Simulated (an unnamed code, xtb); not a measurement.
System: PN (charge 0, singlet). SMILES: N#P

Atoms: N1, P2. Bonds: N1-P2.

Optimised bond lengths (Å) and angles (degrees) at several levels: GFN-FF with xtb; GFN1-xTB with xtb; PBE/def2-TZVP with the unnamed code; r2SCAN/def2-TZVP with the unnamed code; MP2/def2-TZVP with the unnamed code.

| coordinate | GFN-FF | GFN1-xTB | PBE/def2-TZVP | r2SCAN/def2-TZVP | MP2/def2-TZVP |
|---|---|---|---|---|---|
| N1-P2 | 1.537 | 1.478 | 1.500 | 1.487 | 1.522 |
